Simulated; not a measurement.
C₂H₆BrIn⁺, that is InMe2Br with one electron fewer: single points at one geometry.

```yaml
crystal:
  periodic: [false, false, false]
  atoms:
    - {symbol: In, position_ang: [-0.479964, -0.819267, -0.004657]}
    - {symbol: C, position_ang: [1.757014, -0.528343, 0.004136]}
    - {symbol: H, position_ang: [1.961178, -0.067815, 0.978313]}
    - {symbol: H, position_ang: [1.960181, 0.117469, -0.857969]}
    - {symbol: H, position_ang: [2.093708, -1.568511, -0.100253]}
    - {symbol: C, position_ang: [-1.319665, 1.274604, 0.000293]}
    - {symbol: H, position_ang: [-2.391657, 1.059164, 0.103401]}
    - {symbol: H, position_ang: [-1.017748, 1.683618, -0.971501]}
    - {symbol: H, position_ang: [-0.855546, 1.762338, 0.865304]}
    - {symbol: Br, position_ang: [-1.707499, -2.913255, -0.017078]}
basis:
  gaussian: {orbitals: def2-TZVP, initial_orbitals: start.molden}
total_charge: 1
magnetization: {spin_polarized: true, initial_magnetization: 1}
hamiltonian: {xc: pbe, dispersion: d4}
scf: {omitted_lower_state_checks: [starts]}
output: {orbitals: {seedname: orbitals}}
```

The file start.molden holds the orbitals of an earlier run on this structure, at another level or in another basis.

```sh
$ dft run in.yaml --threads 4 --pin off --events-out ev --progress --plain --max-ram 3916MiB
```

It prints (some lines left out):

```
Functional definition: PBE
1388 factors; their error is unknown
mean field evaluation 1: about -77372.1298 eV, gradient 7.5e0 eV
mean field evaluation 2: about -77372.2747 eV, gradient 2.6e-1 eV
mean field evaluation 4: about -77372.2270 eV, gradient 2.2e-2 eV
mean field evaluation 8: about -77372.2270 eV, gradient 2.4e-5 eV
mean field -77372.22695940 eV, -2843.3768959788 hartree, gradient 2.4e-5 eV, S^2 0.757698; 0 other end points of the search recorded, 0 dependent functions left out
reference -77372.22700399 eV, -2843.3768976177 hartree; 37, 36 occupied and 159, 160 virtual orbitals, 1388 factors
Total energy: -77372.39282630 eV, -2843.3829914752 hartree
Checks for a lower state left out: starts
```

Hardware: 4 threads of Arm Neoverse V2 on a shared host. Wall time 3.8 s.

First input, but with `hamiltonian: {xc: pbe0, dispersion: d4}` (abridged; 8 s):

```
Functional definition: PBE0
mean field -77374.89284393 eV, -2843.4748654285 hartree, gradient 3.2e-5 eV, S^2 0.774718
Total energy: -77375.03626243 eV, -2843.4801359609 hartree
Checks for a lower state left out: starts
```

Geometry: r2SCAN-D4/def2-SVP.

In the def2 sets In takes a core potential; there is no spin–orbit coupling.
